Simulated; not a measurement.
Cost and result for the atomization energy of CH9BSiSn (`[BH2][SnH]([CH3])[SiH3]`) (13 atoms, 12 bonds).

```json
{"atom": "B1", "x (Å)": "-0.405", "y (Å)": "2.249", "z (Å)": "0.575"}
{"atom": "Sn2", "x (Å)": "-0.041", "y (Å)": "0.371", "z (Å)": "-0.584"}
{"atom": "C3", "x (Å)": "-1.732", "y (Å)": "-0.959", "z (Å)": "-0.634"}
{"atom": "Si4", "x (Å)": "1.901", "y (Å)": "-0.877", "z (Å)": "0.559"}
{"atom": "H5", "x (Å)": "-1.175", "y (Å)": "2.263", "z (Å)": "1.489"}
{"atom": "H6", "x (Å)": "0.206", "y (Å)": "3.247", "z (Å)": "0.337"}
{"atom": "H7", "x (Å)": "0.445", "y (Å)": "0.682", "z (Å)": "-2.201"}
{"atom": "H8", "x (Å)": "-1.462", "y (Å)": "-1.886", "z (Å)": "-1.140"}
{"atom": "H9", "x (Å)": "-2.051", "y (Å)": "-1.187", "z (Å)": "0.383"}
{"atom": "H10", "x (Å)": "-2.558", "y (Å)": "-0.491", "z (Å)": "-1.168"}
{"atom": "H11", "x (Å)": "2.204", "y (Å)": "-2.139", "z (Å)": "-0.170"}
{"atom": "H12", "x (Å)": "1.534", "y (Å)": "-1.227", "z (Å)": "1.959"}
{"atom": "H13", "x (Å)": "3.135", "y (Å)": "-0.046", "z (Å)": "0.596"}
```

Total charge 0; spin multiplicity 1. Correlated methods include outer-core shells of Sn, which these sets cover unevenly. Sn: def2 effective core potential. The structure was optimised at the PBE0-D4/def2-TZVP level. Program: an electronic-structure code. All runs use 4 threads of an Intel Xeon Platinum 8559C on a shared host. Times are those of one run each, without the atoms' runs, and a repeat can differ threefold. Electronic energies, without spin–orbit coupling; frozen cores. CCSD(T)/CBS adds CCSD(T) − MP2 in def2-TZVPP to the MP2 limit, and its time is that of the two runs behind it. T1 = 0.013. With those shells the extrapolation isn't a true limit. B3LYP takes the VWN-RPA correlation (the form of Gaussian; ORCA's B3LYP/G).

CCSD(T)/CBS is a level of theory with its own doubt, some kJ/mol a heavy atom from the limit and from the frozen cores, so smaller differences don't rank the functionals.

```tsv
level	functions	wall time
PBE-D4/def2-TZVPP (with forces)	280	2.5 s
PBE0-D4/def2-TZVPP	280	3.3 s
r2SCAN-D4/def2-TZVPP (with forces)	280	3.9 s
B3LYP-D4/def2-TZVPP (with forces)	280	5 s
B2PLYP/def2-TZVPP	280	7 s
ωB97X-V/def2-TZVPP	280	8 s
ωB97M-V/def2-TZVPP (with forces)	280	11 s
MP2/def2-QZVPP	536	24 s
CCSD(T)/def2-TZVPP	280	2.7 min
CCSD(T)/CBS(def2)	–	3.1 min
```

What atomization energy does each give, and how far from CCSD(T)/CBS? (Estimate.)

The program gave:
```tsv
level	atomization (kcal/mol)	difference from CCSD(T)/CBS	per bond
PBE-D4/def2-TZVPP (with forces)	943.4	-6.0	-0.5
PBE0-D4/def2-TZVPP	940.9	-8.5	-0.7
r2SCAN-D4/def2-TZVPP (with forces)	946.9	-2.5	-0.2
B3LYP-D4/def2-TZVPP (with forces)	946.4	-3.0	-0.3
B2PLYP/def2-TZVPP	933.5	-15.9	-1.3
ωB97X-V/def2-TZVPP	952.6	3.2	0.3
ωB97M-V/def2-TZVPP (with forces)	946.5	-2.9	-0.2
MP2/def2-QZVPP	933.0	-16.4	-1.4
CCSD(T)/def2-TZVPP	928.1	-21.3	-1.8
CCSD(T)/CBS(def2)	949.4	0.0	0.0
```

The D4 term adds +10.1 kcal/mol with B3LYP and +5.4 kcal/mol with PBE0; it sums over pairs of atoms, weighted by their polarisabilities, and B3LYP, whose exchange is more repulsive, gets the larger term. In def2-TZVPP, CCSD(T) changes the Hartree–Fock value by +206.8 kcal/mol (the triples alone add +9.1 kcal/mol) and MP2 changes it by +199.0 kcal/mol; breaking electron pairs costs correlation energy, which Hartree–Fock lacks. From PBE to PBE0 (25 % exact exchange), in def2-TZVPP and without D4, the atomization energy moves by −1.7 kcal/mol: exact exchange takes away binding that semilocal exchange gives to molecules.

Spin–orbit coupling would lower the free Sn atoms strongly, and the atomization energy with them, by more than many differences here. For some Ge, Se and Sn compounds the MP2-based and the directly extrapolated limit differ by 10 to 25 kJ/mol.
